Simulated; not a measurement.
The einsteinium ion Es57+, configuration [Kr] 4d6.

Method: Dirac Kohn-Sham, BLYP, spin-unpolarised, spherical densities, finite nucleus; open shells fill j = l - 1/2 first; Fermi nuclear charge, rms radius 5.85 fm (estimated from 0.836 A^(1/3) + 0.57 fm); computed with a radial shooting solver on a logarithmic mesh with Libxc functionals.

Energy parts (eV):
total: -856584.78
kinetic: 1112836.26
electron-nucleus: -2122233.97
Hartree: 164279.59
exchange-correlation: -11466.67

Orbitals (lengths in bohr, moments of r in powers of bohr; <r^-3> diverges for s and p1/2; r(max) is where P^2 peaks):
orbital  occ.  eigenvalue (eV)      <r>    r(max)  <r^-3>
1s1/2       2        -141725.4  0.01220  0.007067       -
2s1/2       2        -29757.30  0.05030   0.04325       -
2p1/2       2        -28914.06  0.04023   0.03012       -
2p3/2       4        -23360.52  0.05145   0.04001   46340
3s1/2       2        -9918.209   0.1303    0.1221       -
3p1/2       2        -9534.161   0.1217    0.1124       -
3p3/2       4        -8199.184   0.1409    0.1314   12230
3d3/2       4        -7606.951   0.1208    0.1003    2187
3d5/2       6        -7346.596   0.1264    0.1053    1610
4s1/2       2        -4539.582   0.2646    0.2609       -
4p1/2       2        -4365.134   0.2595    0.2550       -
4p3/2       4        -3927.615   0.2884    0.2856    4182
4d3/2       4        -3662.646   0.2755    0.2686   749.6
4d5/2       2        -3576.924   0.2831    0.2766   541.5
5s1/2       0        -2583.450   0.4587    0.4706       -
5p1/2       0        -2498.910   0.4581    0.4700       -
5p3/2       0        -2312.927   0.4978    0.5135    1816

The highest occupied level is 4d5/2 at -3576.9 eV. Summed over all electrons, <r^2> = 1.591 bohr^2, which gives a Langevin (diamagnetic) susceptibility term of -1.26 x 10^-6 cm^3/mol.

Time and hardware: the run behind this needed 0.09 s of wall time on one thread (processor not recorded).
